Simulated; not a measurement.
Reactions of Ge2H6Te, SMILES `[GeH3][Te][GeH3]`.

Computed with an electronic-structure code on PBE0-D4/def2-TZVP structures; ΔE is electronic, products minus reactants. CCSD(T)/CBS adds triple-zeta CCSD(T) − MP2 to the extrapolated MP2 energy (def2 sets, frozen cores). This one scheme is used for every species. DFT in def2-TZVPP. Elements past krypton have def2 core potentials. For Ge, Te outer-core shells are correlated without core-valence functions, which leaves a few kJ/mol of doubt a bond. Scalar relativity is left out up to krypton. Each species was taken in one conformer, which may not be the lowest.

```json
{"reaction": "`[GeH3][Te][GeH3]` + `CO[SiH2]S` → `CO[SiH2][S][GeH3]` + `[GeH3][TeH]`", "HF/CBS(def2) (kJ/mol)": "17", "CCSD/CBS(def2) (kJ/mol)": "18", "ωB97M-V (kJ/mol)": "14", "ωB97X-V (kJ/mol)": "14", "CCSD(T)/CBS(def2) (kJ/mol)": "18"}
{"reaction": "`[GeH3][Te][GeH3]` + CH₃OH → `OC[Te][GeH3]` + GeH₄", "HF/CBS(def2) (kJ/mol)": "117", "CCSD/CBS(def2) (kJ/mol)": "104", "ωB97M-V (kJ/mol)": "101", "ωB97X-V (kJ/mol)": "101", "CCSD(T)/CBS(def2) (kJ/mol)": "100"}
{"reaction": "`[GeH3][Te][GeH3]` + `OC(O)O` → `OC(O)[O][GeH3]` + `[GeH3][TeH]`", "HF/CBS(def2) (kJ/mol)": "32", "CCSD/CBS(def2) (kJ/mol)": "45", "ωB97M-V (kJ/mol)": "40", "ωB97X-V (kJ/mol)": "37", "CCSD(T)/CBS(def2) (kJ/mol)": "45"}
{"reaction": "`[GeH3][Te][GeH3]` + `C[SiH2][GeH3]` → `[GeH3][SiH2][GeH3]` + `C[Te][GeH3]`", "HF/CBS(def2) (kJ/mol)": "94", "CCSD/CBS(def2) (kJ/mol)": "81", "ωB97M-V (kJ/mol)": "85", "ωB97X-V (kJ/mol)": "82", "CCSD(T)/CBS(def2) (kJ/mol)": "80"}
{"reaction": "`[GeH3][Te][GeH3]` + `CN1C=C1` → `[GeH3][N]1C=C1` + `C[Te][GeH3]`", "HF/CBS(def2) (kJ/mol)": "71", "CCSD/CBS(def2) (kJ/mol)": "61", "ωB97M-V (kJ/mol)": "64", "ωB97X-V (kJ/mol)": "65", "CCSD(T)/CBS(def2) (kJ/mol)": "59"}
{"reaction": "`[GeH3][Te][GeH3]` + H₂ → `[GeH3][TeH]` + GeH₄", "HF/CBS(def2) (kJ/mol)": "26", "CCSD/CBS(def2) (kJ/mol)": "47", "ωB97M-V (kJ/mol)": "45", "ωB97X-V (kJ/mol)": "43", "CCSD(T)/CBS(def2) (kJ/mol)": "52"}
{"reaction": "`[GeH3][Te][GeH3]` + `OC(F)(F)F` → `FC(F)(F)[O][GeH3]` + `[GeH3][TeH]`", "HF/CBS(def2) (kJ/mol)": "22", "CCSD/CBS(def2) (kJ/mol)": "38", "ωB97M-V (kJ/mol)": "33", "ωB97X-V (kJ/mol)": "29", "CCSD(T)/CBS(def2) (kJ/mol)": "39"}
{"reaction": "`[GeH3][Te][GeH3]` + `CCO` → `CC[O][GeH3]` + `[GeH3][TeH]`", "HF/CBS(def2) (kJ/mol)": "34", "CCSD/CBS(def2) (kJ/mol)": "48", "ωB97M-V (kJ/mol)": "45", "ωB97X-V (kJ/mol)": "41", "CCSD(T)/CBS(def2) (kJ/mol)": "49"}
{"reaction": "`[GeH3][Te][GeH3]` + `CC#CS` → `CC#C[S][GeH3]` + `[GeH3][TeH]`", "HF/CBS(def2) (kJ/mol)": "18", "CCSD/CBS(def2) (kJ/mol)": "22", "ωB97M-V (kJ/mol)": "19", "ωB97X-V (kJ/mol)": "18", "CCSD(T)/CBS(def2) (kJ/mol)": "22"}
{"reaction": "`[GeH3][Te][GeH3]` + `CO[SiH](Cl)Cl` → `Cl[SiH](Cl)[O][GeH3]` + `C[Te][GeH3]`", "HF/CBS(def2) (kJ/mol)": "-29", "CCSD/CBS(def2) (kJ/mol)": "-30", "ωB97M-V (kJ/mol)": "-25", "ωB97X-V (kJ/mol)": "-25", "CCSD(T)/CBS(def2) (kJ/mol)": "-31"}
```

Largest T1 diagnostic: 0.013, for `[GeH3][N]1C=C1`.

Wall times of runs on species here (2 to 13 atoms): PBE0-D4/def2-TZVPP single point (23 runs), 0.05 to 4.2 s each on 2 to 4 threads, plus one NVIDIA H100 GPU for one of the runs; wB97X-V/def2-TZVPP single point (23 runs), 0.15 to 9.5 s each on 2 to 4 threads, plus one NVIDIA H100 GPU for one of the runs; B97M-V/def2-TZVPP single point (19 runs), 0.15 to 11 s each on 2 to 4 threads; PBE0-D4/def2-TZVP relaxation (23 runs), 0.15 to 74 s each on 2 to 4 threads, plus one NVIDIA H100 GPU for 2 of the runs; CCSD(T)/def2-TZVPP single point (23 runs), 0.1 s to 6.8 min each on 2 to 4 threads, plus one NVIDIA H100 GPU for 2 of the runs; PBE0-D4/def2-TZVP vibrational analysis (19 runs), 0.15 s to 3.1 min each on 2 to 4 threads, plus one NVIDIA H100 GPU for one of the runs. They ran on various AMD EPYC, Arm Neoverse and Intel Xeon processors (where recorded). Some hosts and some GPUs were shared, and the program was a development build.
